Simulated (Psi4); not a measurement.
C$_{4}$H$_{5}$F, singlet, geometry from GFN2-xTB.

The Psi4 input:
```
memory 2 GB

molecule mol {
0 1
  F    -1.487464    0.670868    0.469145
  C    -0.528210    0.183788   -0.384197
  C     0.854254    0.762915   -0.238220
  C     1.400110   -0.410091    0.069947
  C     0.099990   -1.168020    0.041600
  H    -0.960660    0.212532   -1.389050
  H     1.217321    1.765228   -0.360652
  H     2.403477   -0.741253    0.262912
  H     0.019871   -1.975952   -0.683825
  H    -0.249691   -1.509923    1.013521
}

set basis def2-sv(p)
set reference rks

energy('b3lyp')
print_variables()
```

Q: What does this run give for the total energy, number of basis functions, nuclear repulsion energy, dipole moment?

A: 
| Item | Result |
|---|---|
| total energy | -255.006233 Ha |
| number of basis functions | 80 |
| nuclear repulsion energy | 167.8891 Eh |
| dipole moment | 1.76 D |
